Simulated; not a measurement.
Reactions of `[SiH3]B[CH2][InH2]`.

Program: an electronic-structure code. Geometries: PBE0-D4/def2-TZVP. ΔE: electronic, gas phase. CCSD(T)/CBS adds triple-zeta CCSD(T) − MP2 to the extrapolated MP2 energy (def2 sets, frozen cores). This one scheme is used for every species. def2 core potentials past Kr. For In outer-core shells are correlated without core-valence functions, which leaves a few kJ/mol of doubt a bond. Each species was taken in one conformer, which may not be the lowest.

Task: Order these by ΔE at CCSD(T)/CBS, lowest first. (Best estimate.)
A. `[SiH3]B[CH2][InH2]` + HCl → `[Cl][InH2]` + `CB[SiH3]`
B. `[SiH3]B[CH2][InH2]` + `C=N` → `N=CB[SiH3]` + `[CH3][InH2]`
C. `[SiH3]B[CH2][InH2]` + `C=C(O)F` → `C=[C](F)[InH2]` + `OCB[SiH3]`
D. `[SiH3]B[CH2][InH2]` + `N[SiH3]` → `[SiH3]BN[SiH3]` + `[CH3][InH2]`
E. `[SiH3]B[CH2][InH2]` + `O=CS[SiH3]` → `O=CSB[SiH3]` + `[SiH3][CH2][InH2]`
F. `[SiH3]B[CH2][InH2]` + `OC([SiH3])O[SiH3]` → `[SiH3]O[CH]([SiH3])[InH2]` + `OCB[SiH3]`

Result: A (-18.4 kcal/mol), D (-14.0 kcal/mol), E (+8.0 kcal/mol), B (+19.5 kcal/mol), F (+25.8 kcal/mol), C (+30.0 kcal/mol).

Largest T1 diagnostic: 0.017, for `O=CSB[SiH3]`.

Wall times of runs on species here: PBE0-D4/def2-TZVP vibrational analysis (14 runs), 1.5 s to 4.7 min each. They ran on 2 to 4 threads of various AMD EPYC, Arm Neoverse and Intel Xeon processors (where recorded), plus one NVIDIA H100 GPU for one of the runs. Some shared hosts and GPUs; development build.
